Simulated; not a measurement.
Te₂Se₃. The state is a singlet with charge 0. Geometry PBE-D4/def2-SVP, basis def2-TZVP.

```xyz
5

Se    0.566    1.955    2.326
Se   -0.420    0.657   -1.902
Se    0.938   -1.241   -1.724
Te   -0.901    0.731    0.862
Te   -0.183   -2.101    0.438
```

```json
{"run": "A", "HOMO (eV)": "-8.54", "LUMO (eV)": "-2.17"}
{"run": "B", "HOMO (eV)": "-5.45", "LUMO (eV)": "-4.41"}
{"run": "C", "HOMO (eV)": "-8.09", "LUMO (eV)": "-2.23"}
{"run": "D", "HOMO (eV)": "-5.23", "LUMO (eV)": "-4.34"}
{"run": "E", "HOMO (eV)": "-6.18", "LUMO (eV)": "-3.86"}
```

In the def2 sets Te takes a core potential; there is no spin–orbit coupling. LC-ωPBE has ω = 0.4 bohr⁻¹. Another isomer (singlet) lies 1.05 eV lower at PBE0-D4/def2-TZVP; other spin states weren't run for this one.

Problem. The runs used LC-ωPBE, PBE, PBE0, r2SCAN, ωB97M-V. Estimate which is which.

Solution. A LC-ωPBE (range-separated); B r2SCAN (0 % exact exchange); C ωB97M-V (range-separated); D PBE (0 % exact exchange); E PBE0 (25 % exact exchange). Exact exchange lowers occupied and raises empty levels; among semilocal functionals meta-GGAs tend to open the gap a little, and such runs are hard to tell apart. The gap grows from 0.89 eV (PBE) to 6.37 eV (LC-ωPBE). The restricted singlet is unstable towards broken spin symmetry in Hartree–Fock (as tested in another run); at LC-ωPBE/def2-TZVP, r2SCAN-D4/def2-TZVP, ωB97M-V/def2-TZVP, PBE-D4/def2-TZVP and others this wasn't settled.

Wall-clock times with 5 atoms in the input: PBE-D4/def2-TZVP single point, 9.5 s; LC-wPBE/def2-TZVP single point, 16 s; r2SCAN-D4/def2-TZVP single point, 16 s; PBE0-D4/def2-TZVP single point, 28 s; wB97M-V/def2-TZVP single point, 44 s. They ran on 4 threads of Intel Xeon at 2.5 GHz. The times give a sense of scale, and aren't a controlled comparison. The hosts were shared with other jobs. The program was a development build.
